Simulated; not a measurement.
`C[SiH2][SiH2]C` + `BO` → `BO[SiH2]C` + `C[SiH3]`  (cleavage of the Si–Si bond)

Gas-phase electronic energies from the program, PBE0-D4/def2-TZVP geometries. CCSD(T)/CBS is the MP2 limit (def2-TZVPP, def2-QZVPP) plus CCSD(T) − MP2 in def2-TZVPP, frozen cores. This one scheme is used for every species. Functionals use def2-TZVPP. B3LYP here is the variant with VWN-RPA as its local correlation; programs differ in this. Each species was taken in one conformer, which may not be the lowest.

`C[SiH2][SiH2]C`:

Z-matrix (Å, degrees):
```
C
Si 1 1.879
H 1 1.093 2 110.8
H 1 1.092 2 110.8 3 -119.9
H 1 1.092 2 110.9 3 120.0
Si 2 2.342 1 111.5 3 59.9
H 2 1.493 1 109.5 3 -60.8
H 2 1.491 1 109.9 3 -178.4
C 6 1.879 2 111.5 1 -59.5
H 6 1.493 2 109.0 1 61.5
H 6 1.491 2 109.6 1 178.6
H 9 1.092 6 110.7 2 -60.0
H 9 1.093 6 110.8 2 59.9
H 9 1.092 6 110.9 2 179.9
```

`BO`:

Cartesian coordinates in Å:
```
B 0.306 -0.096 0.272
O -0.817 -0.302 -0.443
H 0.663 -0.988 0.985
H 0.907 0.942 0.185
H -1.060 0.444 -0.999
```

`BO[SiH2]C`:

```xyz
11

B    -1.358    1.744   -0.469
O    -0.637    0.651   -0.772
Si    0.774    0.026   -0.151
C     0.437   -1.677    0.502
H    -0.994    2.485    0.409
H    -2.362    1.951   -1.092
H     1.754   -0.013   -1.265
H     1.274    0.930    0.920
H     1.359   -2.129    0.877
H    -0.284   -1.647    1.323
H     0.037   -2.322   -0.283
```

`C[SiH3]`:

```xyz
8

C    -0.669   -0.467   -0.556
Si    0.599    0.418    0.498
H    -0.264   -0.687   -1.546
H    -1.563    0.147   -0.684
H    -0.968   -1.410   -0.094
H     1.817   -0.420    0.668
H     0.046    0.715    1.847
H     1.002    1.703   -0.133
```

Task: Is it downhill or uphill in electronic energy at CCSD(T)/CBS, and by how much? (An estimate is asked.)

Result: Computed: Downhill: ΔE = -22.3 kcal/mol.

Task: What do these levels give: ωB97X-V, B2PLYP, r2SCAN, B3LYP, HF/def2-QZVPP, HF/CBS(def2)? (Estimate.)

Result: the program gave: ωB97X-V -21.9, B2PLYP -23.8, r2SCAN -21.2, B3LYP -23.2, HF/def2-QZVPP -29.7, HF/CBS(def2) -29.8 kcal/mol.

Largest T1 diagnostic among the species: 0.014.

From PBE to PBE0 (25 % exact exchange), in def2-TZVPP and without D4, ΔE moves by −1.8 kcal/mol. The D4 term adds +1.0 kcal/mol with B3LYP and +0.7 kcal/mol with PBE0; it sums over pairs of atoms, weighted by their polarisabilities, and B3LYP, whose exchange is more repulsive, gets the larger term.

Wall times of runs on species here (5 to 14 atoms): PBE0-D4/def2-TZVPP single point (4 runs), 0.65 to 3.4 s each on 2 to 4 threads; wB97X-V/def2-TZVPP single point (4 runs), 2.1 to 8 s each on 2 to 4 threads; PBE0-D4/def2-TZVP relaxation (4 runs), 2.9 to 19 s each on 2 to 4 threads; PBE0-D4/def2-TZVP vibrational analysis (3 runs), 13 to 63 s each on 2 to 4 threads; CCSD(T)/def2-QZVPP single point, 37 s on 2 threads; CCSD(T)/def2-TZVPP single point (4 runs), 2.5 to 99 s each on 2 to 4 threads. They ran on various AMD EPYC, Arm Neoverse and Intel Xeon processors (where recorded). Some hosts were shared with other jobs. The program was a development build.
